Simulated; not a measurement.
Species: Md51+. Configuration: [Kr] 4d10 4f4.

All-electron calculation, non-relativistic Kohn-Sham, TPSS, spin-polarised, spherical densities, point nucleus; open shells are filled with parallel spins first (spin-orbit coupling, left out, can overturn this in heavy ions); meta-GGA in the generalised Kohn-Sham scheme; relativity is left out, which matters for an element this heavy. Program: a radial shooting solver on a logarithmic mesh with Libxc functionals.

Energy parts (eV):
part                       energy
total                  -824308.65
kinetic                 824224.30
electron-nucleus      -1826107.97
Hartree                 188636.40
exchange-correlation    -11061.39

Orbitals (lengths in bohr, moments of r in powers of bohr; r(max) is where P^2 peaks):
orbital,occ.,eigenvalue (eV),r(max),<r>
1s up,1,-124404.3,0.009937,0.01496
1s down,1,-124404.3,0.009937,0.01496
2s up,1,-23956.13,0.05361,0.06238
2s down,1,-23955.75,0.05361,0.06238
2p up,3,-23317.80,0.04145,0.05255
2p down,3,-23317.56,0.04145,0.05255
3s up,1,-7941.496,0.1435,0.1529
3s down,1,-7931.379,0.1434,0.1528
3p up,3,-7630.858,0.1342,0.1446
3p down,3,-7621.722,0.1341,0.1445
3d up,5,-7056.037,0.1042,0.1249
3d down,5,-7049.439,0.1042,0.1248
4s up,1,-3576.280,0.2992,0.3046
4s down,1,-3567.797,0.2993,0.3050
4p up,3,-3428.765,0.2940,0.3004
4p down,3,-3419.872,0.2942,0.3009
4d up,5,-3160.355,0.2779,0.2887
4d down,5,-3150.270,0.2782,0.2892
4f up,4,-2811.455,0.2250,0.2615
4f down,0,-2798.377,0.2254,0.2621
5s up,0,-2023.771,0.5380,0.5246
5s down,0,-2020.170,0.5388,0.5254
5p up,0,-1951.765,0.5395,0.5260
5p down,0,-1948.081,0.5403,0.5269

The highest occupied level is 4f up at -2811.5 eV. The electron density at the nucleus is 7.457e+05 e/bohr^3. Spin moment in Bohr magnetons: 4.

Cost: the calculation behind this took 0.16 s of wall time on one thread (processor not recorded).
